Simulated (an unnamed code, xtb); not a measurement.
One start, two levels: GeFCl2, start shape: T-shaped, trans Cl/Cl.

```xyz
4

Ge     0.0225    -0.3133     0.2875
Cl     0.6826     1.0861     1.7605
Cl    -0.6377    -1.7126    -1.1854
F     -0.0674     0.9398    -0.8626
```
Charge 0, spin multiplicity 2.

With GFN2-xTB in xtb 6.7.1 the first stationary point (minimum) lies 17.2 kcal/mol below the start; the intended bonds are there, in a shape that is pyramidal, angles summing to 312°; point group Cs.

Task: What does PBE0-D3(BJ)/def2-TZVP, unrestricted as run in the unnamed code give from the same start?

Result: The same connectivity: the first stationary point (first-order saddle, 192i cm⁻¹; C2v, T-shaped, trans Cl/Cl, probably held by the symmetry of the start) lies 6.59 kcal/mol below the start; after following the imaginary mode down by a further 19.6 kcal/mol, the intended bonds are there, in a shape that is pyramidal, angles summing to 323°; point group Cs.
Bonds (Å): Ge1–Cl2 2.143, Ge1–Cl3 2.143, Ge1–F4 1.730; angles (°): Cl2–Ge1–Cl3 110.6, Cl2–Ge1–F4 106.4, Cl3–Ge1–F4 106.4. GFN2-xTB: The run left the plane of its flat start without a push: numerical noise or an electronic solution of lower symmetry broke it.
GFN2-xTB: This xTB method has no spin polarisation; the multiplicity only sets the occupations.
PBE0-D3(BJ): <S²> = 0.75. Bonds are judged by distance (1.2 times the sum of covalent radii, 1.32 for bridging hydrogen, 1.5 where pieces are held stiffly; atoms across a flat four-ring of two O, N, S or halogen bridges, and doubly bridged s-block atoms, are not joined).
